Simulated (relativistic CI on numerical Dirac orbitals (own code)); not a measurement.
Sensitivity of the levels of Th LXXI to α and to the nuclear radius

Method of calculation: Dirac-Coulomb-Breit CI, separate exchange-only KLI orbitals for each configuration, derivatives by finite differences, unscaled Slater integrals, QED left out (own radial code, finite nucleus).

Configurations in the expansion (outside the closed core [Ne]): 3s2 3p6 3d2, 3s2 3p5 3d3, 3s 3p6 3d3, 3s2 3p6 3d 4s, 3s2 3p6 3d 4p, 3s2 3p6 4s2. Double excitations out of closed p, d and f shells are left out; levels of such configurations are missing from the list, as are those of other unlisted configurations, and high levels can miss mixing partners.

With x = (α/α₀)² − 1 an excitation energy changes as ω = ω₀ + qx; K = 2q/ω₀ is the relative enhancement. Terms are leading LS components, so labels can repeat. The field-shift factor is F = δν/δ⟨r²⟩ for the transition from the lowest level.

Lowest level 3s2 3p6 3d2 3F_2.

| Level | ω₀ (cm⁻¹) | q (cm⁻¹) | F (GHz/fm²) |
| --- | --- | --- | --- |
| 3s2 3p6 3d2 3P_0 | 262288 | 31770 | 3.89 |
| 3s2 3p6 3d2 3F_3 | 1484309 | 1.568e+06 | 95.8 |
| 3s2 3p6 3d2 3P_2 | 1594476 | 1.571e+06 | 93.9 |
| 3s2 3p6 3d2 1G_4 | 1628821 | 1.562e+06 | 96.9 |
| 3s2 3p6 3d2 3P_1 | 1653075 | 1.59e+06 | 94.3 |
| 3s2 3p5 3d3 3D°_2 | 2880458 | 273400 | 89.1 |
| 3s2 3p5 3d3 5D°_1 | 2950504 | 302200 | 90.9 |
| 3s2 3p5 3d3 3P°_0 | 2980494 | 287700 | 90.7 |
| 3s2 3p5 3d3 3F°_3 | 2985301 | 263700 | 89.9 |
| 3s2 3p6 3d2 3F_4 | 3051527 | 3.133e+06 | 191 |
| 3s2 3p6 3d2 1D_2 | 3148022 | 3.151e+06 | 190 |
| 3s2 3p6 3d2 1S_0 | 3407808 | 3.158e+06 | 196 |
| 3s2 3p5 3d3 5F°_3 | 4262822 | 1.826e+06 | 183 |
| 3s2 3p5 3d3 5G°_4 | 4321328 | 1.819e+06 | 184 |
| 3s2 3p5 3d3 5S°_2 | 4340305 | 1.83e+06 | 183 |
| 3s2 3p5 3d3 5D°_2 | 4379759 | 1.847e+06 | 184 |
| 3s2 3p5 3d3 5D°_1 | 4391844 | 1.839e+06 | 182 |
| 3s2 3p5 3d3 3H°_6 | 4397479 | 1.777e+06 | 183 |
| 3s2 3p5 3d3 3G°_5 | 4402976 | 1.802e+06 | 184 |
| 3s2 3p5 3d3 3G°_3 | 4417974 | 1.823e+06 | 184 |
| 3s2 3p5 3d3 5D°_0 | 4418847 | 1.832e+06 | 183 |
| 3s2 3p5 3d3 3F°_4 | 4424084 | 1.811e+06 | 184 |
| 3s2 3p5 3d3 3G°_4 | 4488390 | 1.812e+06 | 185 |

At this charge energies of transitions that change n are usually good to better than 1 %, and those within a shell (Δn = 0) to a few per cent.

Problem. Which transition from the lowest level has the largest |K|?

Solution. 3s2 3p6 3d2 3F_3 at 1484309 cm⁻¹, K = 2.11.
